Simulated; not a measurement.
Calculated with an electronic-structure code (gas phase, PBE0-D4/def2-TZVP geometries, no zero-point term in ΔE). CBS: MP2 limit from def2 TZ/QZ plus the TZ coupled-cluster correction, frozen cores. DFT in def2-TZVPP. For Se outer-core shells are correlated without core-valence functions, which leaves a few kJ/mol of doubt a bond. Scalar relativity is left out up to krypton. One conformer a species, not always the lowest.

Reaction (redistribution): `N[Si@H](Cl)[Si@@H](N)F` + `N[SiH2]C[SeH]` → `N[SiH](F)[SeH]` + `N[SiH2]C[SiH](N)Cl`

`N[Si@H](Cl)[Si@@H](N)F`:

Z-matrix (Å, degrees):
```
Si
F 1 1.608
Si 1 2.338 2 108.2
N 1 1.700 2 115.0 3 117.1
H 1 1.483 2 105.6 3 -124.6
N 3 1.704 1 109.0 2 -161.1
Cl 3 2.094 1 103.7 2 76.7
H 3 1.481 1 117.5 2 -38.5
H 4 1.007 1 122.4 2 77.8
H 4 1.008 1 120.3 2 -74.6
H 6 1.008 3 120.1 1 -43.4
H 6 1.008 3 120.9 1 169.6
```

`N[SiH2]C[SeH]`:

```xyz
11

N     1.147   -0.454    1.218
Si    0.358    0.751    0.290
C    -1.268    0.051   -0.315
Se   -0.934   -1.532   -1.422
H     1.327   -1.353    0.799
H     1.869   -0.197    1.871
H     1.085    1.222   -0.929
H     0.159    1.927    1.184
H    -1.857   -0.319    0.527
H    -1.876    0.760   -0.877
H    -0.012   -0.857   -2.346
```

`N[SiH](F)[SeH]`:

Cartesian coordinates in Å:
```
N -0.855 0.566 -0.633
Si 0.276 -0.604 -0.159
F 1.503 -0.454 -1.169
Se 0.829 -0.270 2.008
H -1.579 0.879 -0.010
H -1.067 0.738 -1.602
H -0.115 -2.030 -0.238
H 1.009 1.174 1.801
```

`N[SiH2]C[SiH](N)Cl`:

Cartesian coordinates in Å:
```
N 1.652 -0.628 -0.581
Si 0.553 0.314 -1.538
C -0.868 0.940 -0.486
Si -1.235 -0.121 0.987
N 0.037 0.011 2.107
Cl -1.508 -2.060 0.241
H 1.387 -1.581 -0.375
H 2.627 -0.593 -0.840
H 1.358 1.451 -2.062
H -0.020 -0.431 -2.694
H -0.637 1.943 -0.113
H -1.761 1.010 -1.114
H -2.506 0.187 1.682
H -0.056 -0.353 3.041
H 0.976 -0.089 1.745
```

Is it downhill or uphill in electronic energy at CCSD(T)/CBS, and by how much? (An estimate is asked.)

Computed: Downhill: ΔE = -34.3 kcal/mol.

What do these levels give: r2SCAN-D4, PBE0-D4, ωB97M-V, B2PLYP, r2SCAN, PBE0, HF/def2-TZVPP, CCSD(T)/def2-TZVPP, HF/def2-QZVPP, MP2/def2-QZVPP, SCS-MP2/def2-QZVPP, HF/CBS(def2)? (An estimate is asked.)

The program gave: r2SCAN-D4 -34.7, PBE0-D4 -33.0, ωB97M-V -35.6, B2PLYP -33.0, r2SCAN -34.5, PBE0 -32.3, HF/def2-TZVPP -34.0, CCSD(T)/def2-TZVPP -33.6, HF/def2-QZVPP -33.9, MP2/def2-QZVPP -36.2, SCS-MP2/def2-QZVPP -34.4, HF/CBS(def2) -33.9 kcal/mol.

Largest T1 diagnostic among the species: 0.011.

From PBE to PBE0 (25 % exact exchange), in def2-TZVPP and without D4, ΔE moves by −2.2 kcal/mol. The D4 term adds −1.4 kcal/mol with B3LYP and −0.8 kcal/mol with PBE0; it sums over pairs of atoms, weighted by their polarisabilities, and B3LYP, whose exchange is more repulsive, gets the larger term.

B3LYP here is the variant with VWN-RPA as its local correlation; programs differ in this.

Wall times of runs on species here (8 to 15 atoms): PBE0-D4/def2-TZVPP single point (4 runs), 1.9 to 5 s each on 2 to 4 threads, plus one NVIDIA H100 GPU for 2 of the runs; r2SCAN-D4/def2-TZVPP single point (4 runs), 3 to 7 s each on 2 to 4 threads, plus one NVIDIA H100 GPU for 2 of the runs; wB97M-V/def2-TZVPP single point (4 runs), 4.3 to 14 s each on 2 to 4 threads, plus one NVIDIA H100 GPU for 2 of the runs; MP2/def2-QZVPP single point (4 runs), 6.5 to 28 s each on 2 to 4 threads, plus one NVIDIA H100 GPU for 2 of the runs; CCSD(T)/def2-TZVPP single point (4 runs), 4.7 s to 3.3 min each on 2 to 4 threads, plus one NVIDIA H100 GPU for 2 of the runs; PBE0-D4/def2-TZVP vibrational analysis, 99 s on 4 threads. They ran on AMD EPYC 7R13 or Arm Neoverse V1 (where recorded). Some hosts and some GPUs were shared with other jobs. The program was a development build.
